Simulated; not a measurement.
Polarisabilities and homonuclear dispersion coefficients (atomic units). Method: scalar-relativistic Kohn-Sham, LB94 model potential, spin-polarised, spherical densities, finite nucleus; open shells are filled with parallel spins first (spin-orbit coupling, left out, can overturn this in heavy ions); Fermi nuclear charge, rms radius of each element as measured or else 0.836 A^(1/3) + 0.57 fm; computed with a radial shooting solver on a logarithmic mesh with Libxc functionals. Response by self-consistent Sternheimer equations with the Hartree and adiabatic LDA kernel, the relativistic mass of each level held fixed and spin-orbit coupling left out. For heavy and open-shell atoms this level of theory can miss by tens of per cent. "Uncoupled" leaves out the induced potential. Quadrupole and octupole values are given only where no p, d or f shell is open.

species       configuration  alpha1 (bohr^3)  alpha1, uncoupled  alpha2 (bohr^5)  alpha3 (bohr^7)     C6     C8  recommended alpha1
Pb                 [Hg] 6p2            52.90              76.69                -                -  572.8      -            47 +/- 3
Pb+                [Hg] 6p1            22.56              37.47                -                -  186.0      -                   -
Pb2+                   [Hg]            11.90              23.29            37.77            285.4  81.32   1458                   -
Pb3+     [Xe] 4f14 5d10 6s1            7.791              13.37            21.19            120.8  44.30  640.3                   -
Pb4+         [Xe] 4f14 5d10            3.820              6.118            11.53            36.36  20.33  242.4                   -
Pb5+          [Xe] 4f14 5d9            3.035              4.743                -                -  14.65      -                   -
Pb6+          [Xe] 4f14 5d8            2.458              3.769                -                -  10.78      -                   -

Recommended values: Schwerdtfeger and Nagle, table of static dipole polarisabilities (2023 update), measured or computed.

Run times: 7 timed runs behind this needed 1.6 to 2 s of wall time each (median 1.7 s), on one thread (processor not recorded).
